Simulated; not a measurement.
`CC(F)[TeH]` + `N[AsH2]` → `N[AsH][TeH]` + `CCF` at 298.15 K and 1 bar (ligand exchange at a Te–C bond).

Calculated with an electronic-structure code (gas phase, PBE0-D4/def2-TZVP geometries, no zero-point term in ΔE). CCSD(T)/CBS is the MP2 limit (def2-TZVPP, def2-QZVPP) plus CCSD(T) − MP2 in def2-TZVPP, frozen cores. def2 core potentials past Kr. For As, Te outer-core shells are correlated without core-valence functions, which leaves a few kJ/mol of doubt a bond. Scalar relativity is left out up to krypton. Each species was taken in one conformer, which may not be the lowest.

```csv
species,CCSD(T)/CBS energy (Eh),H − E (kJ/mol),S (J/(mol·K))
`CC(F)[TeH]`,-446.61300,186.1,334.5
`N[AsH2]`,-2292.09958,122.1,266.6
`N[AsH][TeH]`,-2559.85306,127.0,334.6
`CCF`,-178.90141,191.2,263.6
```

H − E and S are ideal-gas, rigid-rotor, harmonic terms from PBE0-D4/def2-TZVP, for one conformer and one mirror image of each species. 1 Eh = 2625.50 kJ/mol, R = 8.31446 J/(mol·K).

**Question.** By hand: ΔE, ΔH, ΔS and ΔG.

**Answer.** ΔE = (-2559.85306) + (-178.90141) − (-446.61300) − (-2292.09958) = -0.04189 Eh = -110.0 kJ/mol. Δ(H − E) = 127.0 + 191.2 − 186.1 − 122.1 = 10.0, so ΔH = -100.0 kJ/mol. ΔS = 334.6 + 263.6 − 334.5 − 266.6 = -2.9 J/(mol·K). ΔG = -100.0 − 298.15 × (-2.9)/1000 = -99.1 kJ/mol.

**Question.** By hand: the equilibrium constant, and the temperature at which ΔG would vanish if ΔH and ΔS stayed fixed.

**Answer.** log₁₀ K = −ΔG/(RT ln 10) = 17.4. ΔG = 0 at ΔH/ΔS = 34483 K, far beyond where these terms or the molecules hold.

The number of gas molecules stays the same, so ΔS is small and ΔH decides. A doubt of 5 kJ/mol in ΔE shifts log₁₀ K by 0.9 here. Other conformers and mirror images would add mixing entropy, several J/(mol·K) or more a flexible species. These are equilibria of isolated gas molecules and say nothing of rates. Largest T1 diagnostic: 0.012 (customary marks: 0.02 for closed shells, 0.045 for open ones).

Wall times of runs on species here (6 to 9 atoms): PBE0-D4/def2-TZVPP single point (4 runs), 1.3 to 3.9 s each; MP2/def2-QZVPP single point (4 runs), 10 to 23 s each; PBE0-D4/def2-TZVP relaxation (4 runs), 9.5 to 47 s each; CCSD(T)/def2-TZVPP single point (4 runs), 9.5 s to 2.5 min each; PBE0-D4/def2-TZVP vibrational analysis (4 runs), 30 s to 2.2 min each. They ran on 2 to 4 threads of various AMD EPYC, Arm Neoverse and Intel Xeon processors (where recorded). Some hosts were shared, so the times are rough. The program was a development build.
